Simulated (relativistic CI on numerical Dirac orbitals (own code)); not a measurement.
## Energy levels of Rn⁵⁴⁺

Computed by Dirac-Coulomb-Breit CI, orbitals from a KLI potential per configuration, QED by a radiative potential, unscaled Slater integrals (own radial code, finite nucleus).

Configuration list (outside the closed core [Ar] 3d10): 4s²4p², 4s4p³, 4s²4p4d, 4p⁴, 4s²4d², 4s²4p4f, 4s4p²4d, 4s²4f², 4s4p²4f, 4p²4d², 4s²4d4f, 4p³4d, 4s4p4d², 4p²4f², 4p³4f, 4s4p4d4f, 4s4p4f², 4p²4d4f, 4s²4d5s, 4s²4p5s, 4s²4f5s, 4p³5s, 4s²4p5p, 4s4p4d5s, 4s²4p5d, 4s4p²5s, 4s4p4f5s, 4p²4d5s, 4s²4p5f, 4s4p²5p, 4s²4p5g, 4p²4f5s, 4s4p²5d, 4s²5s², 4s4p²5f, 4s²4p6s. Levels of other configurations are missing.

The lowest level is 4s²4p² ³P0, with 69 % of that term; Hund's rules for 4s²4p² give ³P with J = 0, in agreement.

| No. | Configuration | Term | J | E (Ry) | % | Next component (%) | Lifetime (s) |
| --- | --- | --- | --- | --- | --- | --- | --- |
| 1 | 4s²4p² | ³P | 0 | 0.0000 | 69 | 31 ¹S |  |
| 2 | 4s²4p² | ³P | 1 | 15.4412 | 100 |  | 1.75e-08 |
| 3 | 4s²4p² | ¹D | 2 | 15.8387 | 65 | 35 ³P | 2.71e-07 |
| 4 | 4s4p³(2P°) | ³P° | 2 | 24.9042 | 47 | 27 ⁵S° | 2.41e-11 |
| 5 | 4s4p³(2D°) | ³D° | 1 | 26.2882 | 32 | 27 ¹P° | 7.86e-13 |
| 6 | 4s²4p4d | ³F° | 2 | 29.8758 | 75 | 20 ¹D° | 3.26e-11 |
| 7 | 4s²4p² | ³P | 2 | 31.5830 | 64 | 35 ¹D | 5.32e-09 |
| 8 | 4s²4p4d | ³D° | 1 | 31.6972 | 49 | 28 ¹P° | 1.96e-13 |
| 9 | 4s²4p² | ¹S | 0 | 32.4396 | 68 | 31 ³P | 4.93e-09 |
| 10 | 4s²4p4d | ³P° | 2 | 34.0812 | 46 | 33 ³D° | 1.52e-12 |
| 11 | 4s²4p4d | ³F° | 3 | 34.1588 | 51 | 26 ¹F° | 2.11e-12 |
| 12 | 4s4p²(1S)<2S>4d | ³D | 1 | 39.4743 | 44 | 39 ⁵F | 1.03e-11 |
| 13 | 4s4p²(1S)<2S>4d | ³D | 2 | 39.8323 | 30 | 19 ⁵F | 1.04e-11 |
| 14 | 4s4p³(2D°) | ³D° | 2 | 39.9994 | 49 | 45 ⁵S° | 1.54e-12 |
| 15 | 4s4p³(2D°) | ³D° | 3 | 40.8286 | 96 | 2 4s²4p4d ³F° | 2.04e-12 |
| 16 | 4s4p³(2P°) | ³P° | 0 | 41.3515 | 95 | 4 4s²4p4d ³P° | 1.09e-12 |
| 17 | 4s4p³(2P°) | ³P° | 1 | 42.0790 | 45 | 18 ³D° | 6.50e-13 |
| 18 | 4s4p³(2D°) | ¹D° | 2 | 42.2385 | 70 | 15 ³D° | 4.41e-13 |
| 19 | 4s4p³(4S°) | ³S° | 1 | 42.3949 | 38 | 25 ³D° | 3.26e-13 |
| 20 | 4s4p²(1S)<2S>4d | ³D | 3 | 43.4491 | 34 | 20 ⁵D | 1.90e-12 |
| 21 | 4s4p²(3P)<4P>4d | ³F | 2 | 44.2014 | 28 | 24 ³D | 1.80e-12 |
| 22 | 4s²4p4d | ³D° | 2 | 46.8670 | 49 | 22 ¹D° | 2.22e-13 |
| 23 | 4s²4p4d | ³F° | 3 | 47.0217 | 46 | 36 ¹F° | 3.12e-13 |
| 24 | 4s²4p4d | ³P° | 1 | 47.0306 | 55 | 36 ³D° | 2.60e-13 |
| 25 | 4s²4p4d | ³P° | 0 | 47.0362 | 95 | 4 4s4p³ ³P° | 2.76e-13 |
| 26 | 4s²4p4d | ³F° | 4 | 49.1630 | 99 |  | 1.18e-08 |
| 27 | 4s²4p4d | ³P° | 2 | 49.6310 | 44 | 40 ¹D° | 2.83e-12 |
| 28 | 4s²4p4f | ³G | 3 | 49.6929 | 71 | 19 ¹F | 2.71e-12 |
| 29 | 4s²4p4f | ³F | 2 | 50.2642 | 46 | 29 ¹D | 2.53e-12 |
| 30 | 4s²4p4d | ³D° | 3 | 50.8608 | 60 | 38 ¹F° | 7.24e-13 |
| 31 | 4s²4p4f | ³D | 3 | 51.0304 | 51 | 29 ³F | 2.81e-12 |
| 32 | 4s²4p4f | ³G | 4 | 51.0459 | 42 | 29 ¹G | 3.90e-12 |
| 33 | 4s²4p4d | ¹P° | 1 | 51.1353 | 63 | 24 ³P° | 1.16e-12 |
| 34 | 4p⁴ | ³P | 2 | 51.6641 | 58 | 28 ¹D | 5.21e-13 |
| 35 | 4p⁴ | ¹S | 0 | 52.3933 | 55 | 31 ³P | 5.55e-13 |
| 36 | 4s4p²(3P)<4P>4d | ⁵D | 0 | 54.0242 | 82 | 14 ³P | 5.45e-12 |
| 37 | 4s4p²(3P)<4P>4d | ⁵D | 1 | 54.0462 | 52 | 22 ⁵F | 1.06e-11 |
| 38 | 4s4p²(3P)<4P>4d | ⁵F | 2 | 54.1085 | 43 | 21 ³F | 2.31e-12 |
| 39 | 4s4p²(3P)<4P>4d | ⁵F | 3 | 54.3746 | 43 | 36 ³F | 8.62e-12 |
| 40 | 4s4p²(1D)<2D>4d | ³G | 4 | 55.1608 | 30 | 28 ³F | 1.66e-11 |
| 41 | 4s4p²(3P)<2P>4d | ³F | 2 | 55.8319 | 65 | 11 ³P | 5.76e-13 |
| 42 | 4s4p²(3P)<4P>4d | ³D | 3 | 56.1569 | 32 | 18 ⁵P | 2.91e-13 |
| 43 | 4s4p²(1D)<2D>4d | ³P | 1 | 56.2325 | 22 | 19 ⁵P | 2.99e-13 |
| 44 | 4s4p²(1D)<2D>4d | ³D | 2 | 56.3041 | 30 | 22 ⁵P | 2.44e-13 |
| 45 | 4s4p²(3P)<2P>4d | ³D | 1 | 56.4581 | 38 | 19 ⁵P | 3.38e-13 |
| 46 | 4s4p²(1D)<2D>4d | ³G | 3 | 56.5571 | 43 | 21 ³F | 3.63e-13 |
| 47 | 4s4p²(3P)<4P>4d | ⁵D | 4 | 57.1901 | 48 | 34 ⁵F | 8.93e-11 |
| 48 | 4s4p³(2P°) | ³P° | 2 | 57.3252 | 50 | 17 ⁵S° | 4.80e-13 |
| 49 | 4s4p²(1D)<2D>4d | ³D | 1 | 57.5861 | 48 | 21 ³P | 1.85e-13 |
| 50 | 4s4p²(1D)<2D>4d | ³P | 0 | 57.9329 | 75 | 12 ¹S | 1.98e-13 |
| 51 | 4s4p²(3P)<2P>4d | ³F | 2 | 58.0061 | 34 | 20 ¹D | 1.65e-13 |
| 52 | 4s4p²(1D)<2D>4d | ³G | 5 | 58.1735 | 59 | 40 ⁵F | 4.11e-11 |
| 53 | 4s4p²(3P)<4P>4d | ³P | 2 | 58.2552 | 37 | 17 ⁵D | 1.32e-12 |
| 54 | 4s4p³(2P°) | ¹P° | 1 | 58.7744 | 37 | 24 ³S° | 2.26e-13 |
| 55 | 4s4p²(3P)<4P>4d | ³F | 3 | 58.8048 | 42 | 14 ⁵D | 1.18e-12 |
| 56 | 4s4p²(1D)<2D>4d | ³D | 3 | 59.2506 | 60 | 13 ³F | 8.28e-13 |
| 57 | 4s4p²(3P)<4P>4d | ³P | 1 | 59.2507 | 40 | 29 ³D | 8.75e-13 |
| 58 | 4s4p²(1D)<2D>4d | ¹G | 4 | 59.4281 | 43 | 36 ³F | 1.61e-12 |
| 59 | 4s4p²(1S)<2S>4f | ³F° | 2 | 59.4624 | 42 | 35 ⁵G° | 1.55e-12 |
| 60 | 4s4p²(1D)<2D>4d | ¹D | 2 | 59.4636 | 35 | 19 ³D | 1.03e-12 |
| 61 | 4s4p²(1S)<2S>4f | ³F° | 3 | 59.5250 | 29 | 15 ⁵G° | 2.18e-12 |
| 62 | 4s4p²(3P)<2P>4d | ³D | 3 | 59.9348 | 41 | 26 ³F | 4.16e-13 |
| 63 | 4s4p²(3P)<2P>4d | ³F | 4 | 60.0578 | 53 | 32 ³G | 5.77e-13 |
| 64 | 4s4p²(3P)<4P>4d | ³D | 1 | 60.1218 | 41 | 30 ¹P | 7.72e-13 |
| 65 | 4s4p²(1S)<2S>4f | ³F° | 4 | 60.5497 | 37 | 19 ⁵D° | 3.13e-12 |
| 66 | 4s4p²(1D)<2D>4d | ³S | 1 | 60.7014 | 29 | 29 ³P | 6.35e-13 |
| 67 | 4s4p²(3P)<4P>4d | ³P | 0 | 60.7755 | 47 | 42 ¹S | 6.66e-13 |
| 68 | 4s4p²(1D)<2D>4d | ³D | 2 | 60.8132 | 44 | 23 ¹D | 4.65e-13 |
| 69 | 4s4p²(3P)<4P>4f | ³G° | 3 | 60.8513 | 26 | 23 ³F° | 2.78e-12 |
| 70 | 4s4p²(1D)<2D>4d | ¹F | 3 | 60.9627 | 42 | 31 ³F | 3.98e-13 |

Energies count from the lowest computed level; ° marks odd parity; lifetimes are radiative, by E1, M1, E2, M2 decay to levels of this space only. Percentages are summed over parent terms; the parents shown are those of the largest component, closed shells are left out there, and <> holds an intermediate term.

The mean weight of the leading LS term, summed over parents, in these 70 levels is 51 %, and that of the leading jj configuration (from the same eigenvectors) 95 %, so jj coupling describes them better and the LS labels are nominal.

At this charge energies of transitions that change n are usually good to better than 1 %, and those within a shell (Δn = 0) to a few per cent.

LS names give the leading component of a level, which can be under half, so a name can repeat, a term be missing and a line seem to break the LS rules.

Time and hardware: the run behind this took 2.6 s of wall time on one thread (processor not recorded).
